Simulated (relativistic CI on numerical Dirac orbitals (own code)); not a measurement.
## Fm XXVI: computed level list

Method of calculation: Dirac-Coulomb-Breit CI, separate exchange-only KLI orbitals for each configuration, model QED (radiative potential, 1s self-energy scaled to tabulated hydrogen-like ionisation energies), unscaled Slater integrals (own radial code, finite nucleus).

Configurations in the expansion (outside the closed core [Kr] 4d10 4f14): 5s2 5p6 5d7, 5s2 5p6 5d6 5f, 5s2 5p5 5d8, 5s2 5p4 5d9, 5s2 5p6 5d6 6s, 5s2 5p6 5d6 5g, 5s 5p6 5d8, 5s2 5p6 5d6 6p, 5s2 5p6 5d5 6s2, 5s2 5p6 5d5 5f 6s, 5p6 5d9, 5s2 5p6 5d6 6d, 5s2 5p6 5d5 6p2, 5s2 5p6 5d6 7s, 5s 5p5 5d9, 5s 5p6 5d6 6s2. Levels of other configurations are missing.

The lowest level is 5s2 5p6 5d7 4F_9/2, with 59 % of that term; Hund's rules for 5s2 5p6 5d7 give 4F with J = 9/2, in agreement.

| No. | Configuration | Term | J | E (cm⁻¹) | % | Next component (%) | Landé g |
| --- | --- | --- | --- | --- | --- | --- | --- |
| 1 | 5s2 5p6 5d7 | 4F | 9/2 | 0 | 59 | 35 2G | 1.229 |
| 2 | 5s2 5p6 5d7 | 2P | 3/2 | 22708 | 49 | 27 2D | 1.218 |
| 3 | 5s2 5p6 5d7 | 2D | 5/2 | 37984 | 50 | 24 4P | 1.228 |
| 4 | 5s2 5p6 5d7 | 4F | 7/2 | 134023 | 85 | 13 2G | 1.188 |
| 5 | 5s2 5p6 5d7 | 2H | 9/2 | 151044 | 36 | 36 4F | 1.115 |
| 6 | 5s2 5p6 5d7 | 4P | 3/2 | 152299 | 36 | 31 4F | 1.029 |
| 7 | 5s2 5p6 5d7 | 4P | 5/2 | 156676 | 58 | 22 4F | 1.382 |
| 8 | 5s2 5p6 5d7 | 4P | 1/2 | 159677 | 51 | 49 2P | 1.691 |
| 9 | 5s2 5p6 5d7 | 2H | 11/2 | 170535 | 100 |  | 1.088 |
| 10 | 5s2 5p6 5d7 | 2F | 7/2 | 180593 | 54 | 43 2G | 1.034 |
| 11 | 5s2 5p6 5d7 | 2F | 5/2 | 187824 | 61 | 31 2D | 1.002 |
| 12 | 5s2 5p6 5d7 | 2D | 3/2 | 223862 | 88 | 6 4F | 0.807 |
| 13 | 5s2 5p6 5d7 | 4F | 5/2 | 284566 | 63 | 32 2D | 1.100 |
| 14 | 5s2 5p6 5d7 | 4P | 3/2 | 291201 | 37 | 34 4F | 1.153 |
| 15 | 5s2 5p6 5d7 | 2P | 1/2 | 303058 | 51 | 49 4P | 1.641 |
| 16 | 5s2 5p6 5d7 | 2H | 9/2 | 306906 | 58 | 36 2G | 1.003 |
| 17 | 5s2 5p6 5d7 | 2F | 7/2 | 311206 | 44 | 44 2G | 1.040 |
| 18 | 5s2 5p6 5d7 | 2D | 5/2 | 359774 | 69 | 21 2F | 1.164 |
| 19 | 5s2 5p6 5d7 | 2D | 3/2 | 449149 | 53 | 25 4F | 0.847 |
| 20 | 5s2 5p5 5d8 | 4G° | 11/2 | 1138912 | 87 | 8 2H° | 1.254 |
| 21 | 5s2 5p5 5d8 | 2D° | 5/2 | 1147605 | 51 | 16 2F° | 1.188 |
| 22 | 5s2 5p5 5d8 | 4F° | 9/2 | 1148071 | 45 | 25 2G° | 1.237 |
| 23 | 5s2 5p5 5d8 | 2P° | 1/2 | 1159155 | 37 | 23 2S° | 1.160 |
| 24 | 5s2 5p5 5d8 | 2F° | 7/2 | 1161314 | 50 | 35 4D° | 1.235 |
| 25 | 5s2 5p5 5d8 | 4D° | 7/2 | 1171034 | 24 | 16 2F° | 1.263 |
| 26 | 5s2 5p5 5d8 | 2P° | 3/2 | 1185028 | 21 | 14 5s2 5p6 5d6 5f 2P° | 1.299 |
| 27 | 5s2 5p6 5d6 5f | 4G° | 9/2 | 1192704 | 22 | 18 2H° | 1.087 |
| 28 | 5s2 5p6 5d6 5f | 4H° | 11/2 | 1197831 | 22 | 21 4G° | 1.175 |
| 29 | 5s2 5p6 5d6 5f | 4F° | 5/2 | 1201579 | 15 | 15 4D° | 1.209 |
| 30 | 5s2 5p6 5d6 5f | 4D° | 3/2 | 1211226 | 26 | 14 6D° | 1.267 |
| 31 | 5s2 5p6 5d6 5f | 4F° | 5/2 | 1213319 | 13 | 13 4D° | 1.225 |
| 32 | 5s2 5p6 5d6 5f | 4D° | 1/2 | 1213449 | 54 | 26 2P° | 0.445 |
| 33 | 5s2 5p6 5d6 5f | 4H° | 13/2 | 1215742 | 28 | 21 6G° | 1.191 |
| 34 | 5s2 5p6 5d6 5f | 2G° | 7/2 | 1221286 | 15 | 14 4F° | 1.144 |
| 35 | 5s2 5p5 5d8 | 2P° | 3/2 | 1229266 | 31 | 11 4D° | 1.220 |
| 36 | 5s2 5p6 5d6 5f | 2G° | 9/2 | 1229707 | 19 | 18 4G° | 1.120 |
| 37 | 5s2 5p6 5d6 5f | 4F° | 7/2 | 1234895 | 25 | 17 4G° | 1.110 |
| 38 | 5s2 5p5 5d8 | 2D° | 5/2 | 1235285 | 23 | 14 5s2 5p6 5d6 5f 4F° | 1.098 |
| 39 | 5s2 5p5 5d8 | 2P° | 3/2 | 1239220 | 18 | 18 5s2 5p6 5d6 5f 4F° | 1.012 |
| 40 | 5s2 5p6 5d6 5f | 4H° | 13/2 | 1242911 | 29 | 26 2I° | 1.117 |
| 41 | 5s2 5p6 5d6 5f | 4I° | 15/2 | 1245774 | 40 | 34 6H° | 1.205 |
| 42 | 5s2 5p6 5d6 5f | 4F° | 7/2 | 1246969 | 23 | 20 4D° | 1.273 |
| 43 | 5s2 5p6 5d6 6s | 4F | 9/2 | 1254039 | 40 | 35 6D | 1.353 |
| 44 | 5s2 5p6 5d6 5f | 4G° | 11/2 | 1262842 | 38 | 18 2H° | 1.220 |
| 45 | 5s2 5p6 5d6 5f | 4F° | 9/2 | 1265384 | 24 | 23 2G° | 1.191 |
| 46 | 5s2 5p6 5d6 5f | 2F° | 5/2 | 1265795 | 29 | 20 4G° | 0.978 |
| 47 | 5s2 5p6 5d6 5f | 4F° | 9/2 | 1268108 | 27 | 21 4G° | 1.193 |
| 48 | 5s2 5p6 5d6 6s | 2F | 7/2 | 1270862 | 27 | 23 4D | 1.153 |
| 49 | 5s2 5p6 5d6 6s | 4P | 5/2 | 1274136 | 41 | 20 2D | 1.438 |
| 50 | 5s2 5p6 5d6 5f | 4D° | 3/2 | 1279395 | 30 | 17 2D° | 1.194 |
| 51 | 5s2 5p6 5d6 5f | 4D° | 1/2 | 1279964 | 22 | 19 4P° | 1.368 |
| 52 | 5s2 5p6 5d6 5f | 2I° | 11/2 | 1282510 | 16 | 15 4H° | 1.111 |
| 53 | 5s2 5p6 5d6 6s | 2P | 3/2 | 1284190 | 28 | 27 2D | 1.137 |
| 54 | 5s2 5p5 5d8 | 4F° | 7/2 | 1284457 | 31 | 20 4D° | 1.207 |
| 55 | 5s2 5p5 5d8 | 4G° | 9/2 | 1284484 | 48 | 26 2G° | 1.153 |
| 56 | 5s2 5p5 5d8 | 4D° | 5/2 | 1285396 | 21 | 13 5s2 5p6 5d6 5f 4D° | 1.161 |
| 57 | 5s2 5p5 5d8 | 2D° | 3/2 | 1295163 | 31 | 25 4D° | 1.007 |
| 58 | 5s2 5p5 5d8 | 2P° | 1/2 | 1297191 | 17 | 16 4D° | 1.338 |
| 59 | 5s2 5p6 5d6 5f | 2F° | 5/2 | 1299289 | 17 | 15 5s2 5p5 5d8 4D° | 1.082 |
| 60 | 5s2 5p6 5d6 5f | 6P° | 3/2 | 1301545 | 16 | 14 4S° | 1.441 |
| 61 | 5s2 5p6 5d6 5f | 2G° | 7/2 | 1309233 | 16 | 15 6G° | 1.065 |
| 62 | 5s2 5p5 5d8 | 4P° | 5/2 | 1309603 | 39 | 12 4D° | 1.303 |
| 63 | 5s2 5p6 5d6 5f | 2D° | 3/2 | 1310965 | 16 | 15 5s2 5p5 5d8 4S° | 1.354 |
| 64 | 5s2 5p6 5d6 5f | 2F° | 7/2 | 1314101 | 26 | 17 4D° | 1.163 |
| 65 | 5s2 5p6 5d6 6s | 4P | 1/2 | 1316027 | 40 | 30 2S | 2.182 |
| 66 | 5s2 5p6 5d6 5f | 2F° | 5/2 | 1316088 | 18 | 18 4G° | 1.040 |
| 67 | 5s2 5p6 5d6 5f | 4G° | 7/2 | 1316854 | 17 | 13 4H° | 1.041 |
| 68 | 5s2 5p5 5d8 | 2G° | 7/2 | 1317604 | 15 | 13 5s2 5p6 5d6 5f 4F° | 1.069 |
| 69 | 5s2 5p5 5d8 | 4D° | 5/2 | 1319935 | 27 | 22 2F° | 1.139 |
| 70 | 5s2 5p6 5d6 5f | 6G° | 9/2 | 1320048 | 26 | 19 4I° | 1.062 |

Energies count from the lowest computed level; ° marks odd parity.

The mean weight of the leading LS term, summed over parents, in these 70 levels is 37 %, and that of the leading jj configuration (from the same eigenvectors) 76 %, so jj coupling describes them better and the LS labels are nominal.

At this charge energies of transitions that change n are usually good to better than 1 %, and those within a shell (Δn = 0) to a few per cent. Terms inside the open d or f shell come out 10 to 20 % too wide with unscaled integrals.

LS names give the leading component of a level, which can be under half, so a name can repeat, a term be missing and a line seem to break the LS rules.

Timing: the calculation behind this took 1.7 s on one thread (processor not recorded).
